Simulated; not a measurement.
All-electron atom: Lv in [Rn] 5f14 6d9 7s2 7p5 (a chosen configuration; the ground configuration is not known). Method: scalar-relativistic Kohn-Sham, LDA (Slater exchange, Perdew-Zunger correlation), spin-polarised, spherical densities, finite nucleus; open shells are filled with parallel spins first (spin-orbit coupling, left out, can overturn this in heavy ions); Fermi nuclear charge, rms radius 6.12 fm (estimated from 0.836 A^(1/3) + 0.57 fm); computed with a radial shooting solver on a logarithmic mesh with Libxc functionals.

Unscreened Slater integrals over Kohn-Sham orbitals (eV). They are taken over the spin-up orbitals.

\begin{tabular}{lr}
integral & value \\ \hline
F0(7p,7p) & 8.5627 \\
F2(7p,7p) & 4.6273 \\
F0(7p,7s) & 9.9475 \\
G1(7p,7s) & 4.7186 \\
F0(7p,6d) & 10.521 \\
F2(7p,6d) & 3.5720 \\
G1(7p,6d) & 1.4250 \\
G3(7p,6d) & 1.1833 \\
F0(7s,7s) & 12.808 \\
F0(7s,6d) & 14.452 \\
G2(7s,6d) & 4.7557 \\
F0(6d,6d) & 17.737 \\
F2(6d,6d) & 9.5630 \\
F4(6d,6d) & 6.4967 \\
\end{tabular}

Derived for the open shells (J is the average intra-shell exchange parameter used in DFT+U). 6d: Racah B = F2/49 - 5 F4/441 = 0.1215 eV, C = 35 F4/441 = 0.5156 eV, C/B = 4.24, F4/F2 = 0.679, J = (F2 + F4)/14 = 1.147 eV. 7p: J = F2/5 = 0.9255 eV.

Time and hardware: the run behind this took 0.45 s of wall time on one thread (processor not recorded).
